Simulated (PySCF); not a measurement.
Al(F)(Me)2(OH2) (C2H8AlFO), SMILES O.[CH3][Al]([CH3])[F] (of its parts, which are bonded in the computed structure), neutral, multiplicity 1.

The structure is a stationary point at B3LYP-D3(BJ)/def2-SVP. The structure was generated by enumeration; whether it is a known compound was not checked.

Two levels are set side by side: TDA-PBE/def2-SVPD (PySCF) and TDA-B3LYP/def2-SVPD (PySCF). Vertical, same geometry. The lowest singlet is HOMO→LUMO 99 % with PBE and HOMO→LUMO 99 % with the other functional; states are paired by order. Differences are taken from unrounded values.

```
quantity                               TDA-B3LYP  TDA-PBE  TDA-PBE minus TDA-B3LYP
-------------------------------------  ---------  -------  -----------------------
lowest singlet excitation (eV)              5.38     4.70                    -0.68
lowest triplet excitation (TDA) (eV)        5.26     4.60                    -0.66
first bright state (f over 0.05) (eV)       6.64     6.07                    -0.57
its oscillator strength                     0.09     0.05                    -0.04
```

A lower first singlet is the usual sign of a functional without exact exchange. Differences between two approximate levels are no errors against the true value.

Rough cost on one machine, each run with all the roots and properties that it gave: TDA-B3LYP against TDA-PBE about 2 times.
